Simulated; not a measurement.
Reactions of acetylacetone (keto form).

Gas-phase electronic energies from the program, PBE0-D4/def2-TZVP geometries. CBS: MP2 limit from def2 TZ/QZ plus the TZ coupled-cluster correction, frozen cores. This one scheme is used for every species, atoms too. No spin–orbit coupling; open shells (•) take unrestricted orbitals. Spin–orbit coupling would lower the free atoms: a little for C, O. Each species was taken in one conformer, which may not be the lowest.

(1) Order these by ΔE at CCSD(T)/CBS, lowest first. (Best estimate.)
A. `CC(=O)CC(C)=O` + `CC` → `CCC(=O)CC(C)=O` + CH₄
B. `CC(=O)CC(C)=O` + H₂ → `CC(=O)CC=O` + CH₄
C. `CC(=O)CC(C)=O` → 5 C• + 8 H• + 2 O•
D. `CC(=O)CC(C)=O` + `C=O` → `CC(=O)CC=O` + `CC=O`

Largest T1 diagnostic: 0.015, for `C=O`.

Answers

(1) B (-0.34 eV), A (-0.12 eV), D (+0.01 eV), C (+66.62 eV).

Wall-clock times of runs on species here: PBE0-D4/def2-TZVP vibrational analysis (6 runs), 0.15 s to 1.9 min each. They ran on 2 to 4 threads of Arm Neoverse V1 or Intel Xeon 6975P-C (where recorded). Some shared hosts; development build.
